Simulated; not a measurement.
Reactions of CH8O2Si2 (`OC[SiH](O)[SiH3]`).

Computed with an electronic-structure code on PBE0-D4/def2-TZVP structures; ΔE is electronic, products minus reactants. CBS: MP2 limit from def2 TZ/QZ plus the TZ coupled-cluster correction, frozen cores. This one scheme is used for every species. Functionals use def2-TZVPP. For Br outer-core shells are correlated without core-valence functions, which leaves a few kJ/mol of doubt a bond. Scalar relativity is left out up to krypton. Each species was taken in one conformer, which may not be the lowest.

```
                                                               reaction  CCSD(T)/CBS(def2) (eV)
           `OC[SiH](O)[SiH3]` + `C1CSC1` → `OC[SiH2][SiH3]` + `OC1CCS1`                    1.55
       `OC[SiH](O)[SiH3]` + `[SiH3]Br` → `OC[SiH2]Br` + `O[SiH2][SiH3]`                   -0.04
`OC[SiH](O)[SiH3]` + `CO[SiH](O)F` → `CO[SiH](O)[SiH3]` + `OC[SiH](O)F`                    0.06
 `OC[SiH](O)[SiH3]` + `O[SiH](S)Cl` → `[SiH3]O[SiH](S)Cl` + `OC[SiH2]O`                   -1.12
                        `OC[SiH](O)[SiH3]` + H–F → `OC[SiH](O)F` + SiH₄                       ?
```

**Question.** Fill in the missing values. (Estimate.)

**Answer.** The calculation gave: `OC[SiH](O)[SiH3]` + H–F → `OC[SiH](O)F` + SiH₄: -1.73 eV.

Largest T1 diagnostic: 0.012, for `CO[SiH](O)[SiH3]`.

Wall times of runs on species here (2 to 13 atoms): PBE0-D4/def2-TZVPP single point (15 runs), 0.15 to 5.5 s each on 2 to 4 threads; CCSD(T)/def2-TZVPP single point (15 runs), 0.25 s to 5.9 min each on 2 to 4 threads, plus one NVIDIA H100 GPU for one of the runs. They ran on AMD EPYC 7R13 or Arm Neoverse V1 (where recorded). Some hosts and some GPUs were shared, so the times are rough. The program was a development build.
